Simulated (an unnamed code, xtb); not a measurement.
One start, two levels: O3Zr, start arrangement: centred triangle, atoms in the order O-O-Zr-O.

```xyz
4

O      0.0000     0.0000     0.0000
O     -0.0908     1.2656    -1.1617
Zr    -1.3693    -0.3761     0.9710
O      1.4601    -0.8894     0.1906
```
Charge 0, spin multiplicity 1.

With GFN2-xTB as run in xtb the first stationary point (saddle of order 2, 297i, 24i cm⁻¹; C2v, probably held by the symmetry of the start) lies 215.4 kJ/mol below the start; after following the imaginary mode down by a further 241.6 kJ/mol, the atoms rearrange to a network that is planar, 5 bonds (2 O with 2 neighbours, 1 O with 3 neighbours, 1 Zr with 3 neighbours); point group C2v.

### Question
What does B3LYP (VWN5)-D3(BJ)/def2-TZVP with def2 ECPs, restricted as run in the unnamed code give from the same start?

### Answer
A different structure: the first stationary point (minimum) lies 1088.1 kJ/mol below the start; the atoms rearrange to a network that is three-dimensional, 4 bonds (1 O with 1 neighbour, 2 O with 2 neighbours, 1 Zr with 3 neighbours); point group Cs.
Bonds (Å): O1–Zr3 1.966, O1–O4 1.493, O2–Zr3 1.763, Zr3–O4 1.967; angles (°): Zr3–O1–O4 67.7, O1–Zr3–O2 114.2, O1–Zr3–O4 44.6, O2–Zr3–O4 114.2, O1–O4–Zr3 67.7. Spin–orbit coupling is left out, which matters for heavy atoms. The multiplicity was held at 1; other spin states were not compared, and one may lie lower.
B3LYP (VWN5)-D3(BJ): The run left the plane of its flat start without a push: numerical noise or an electronic solution of lower symmetry broke it. Bonds are judged by distance (1.2 times the sum of covalent radii, 1.32 for bridging hydrogen, 1.5 where pieces are held stiffly).
